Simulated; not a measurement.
S I, 16 electrons, occupied as [Ne] 3s2 3p4 (the NIST ground configuration). Calculated with a radial shooting solver on a logarithmic mesh with Libxc functionals: scalar-relativistic Kohn-Sham, PBE, spin-polarised, spherical densities, finite nucleus; open shells are filled with parallel spins first; Fermi nuclear charge, rms radius 3.2611 fm.

Unscreened Slater integrals over Kohn-Sham orbitals (hartree). They are taken over the spin-up orbitals.

integral,value
"F0(3p,3p)",0.44503
"F2(3p,3p)",0.22080
"F0(3p,3s)",0.48419
"G1(3p,3s)",0.31450
"F0(3p,2p)",0.61446
"F2(3p,2p)",0.093952
"G0(3p,2p)",0.036749
"G2(3p,2p)",0.036284
"F0(3s,3s)",0.53461
"F0(3s,2p)",0.71432
"G1(3s,2p)",0.049936
"F0(2p,2p)",2.0746
"F2(2p,2p)",0.95928

Derived for the open shells (J is the average intra-shell exchange parameter used in DFT+U). 3p: J = F2/5 = 0.04416 hartree; in LS coupling 1D lies 6 F2/25 = 0.05299 hartree above 3P.

The calculation behind this took 0.13 s (wall time) on one thread (processor not recorded).
